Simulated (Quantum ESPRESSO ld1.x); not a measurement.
Results of a calculation; reference values are marked as such.
Problem. The aim is the nobelium ion No2+ in [Rn] 5f14. This ld1.x (Quantum ESPRESSO 7.5) run was made with `OMP_NUM_THREADS=1 ld1.x < ld1.in > ld1.out`. Can the result be used? Name any fault.

```
 &input
    zed=102.0,
    iswitch=1,
    rel=0,
    dft='PBESOL',
    config='[Rn] 5f14 5f14',
    prefix='ld1',
    max_out_wfc=37,
    file_charge='ld1.rho',
 /
```

Output (excerpt):

```
     Program LD1 v.7.5 starts

 %%%%%%%%%%%%%%%%%%%%%%%%%%%%%%%%%%%%%%%%%%%%%%%%%%%%%%%%%%%%%%%%%%%%%%%%%%%%%%
     Error in routine el_config (17):
     wavefunction 5F found too many times
 %%%%%%%%%%%%%%%%%%%%%%%%%%%%%%%%%%%%%%%%%%%%%%%%%%%%%%%%%%%%%%%%%%%%%%%%%%%%%%

     stopping ...
```

Solution. No (refused). The line at issue: config='[Rn] 5f14 5f14'. The program stops in el_config with "wavefunction 5F found too many times": a shell may stand twice only as spin up and down (lsd = 1) or as its two j (rel = 2, l > 0), within their capacities. The sound input gives -32788.117 hartree.
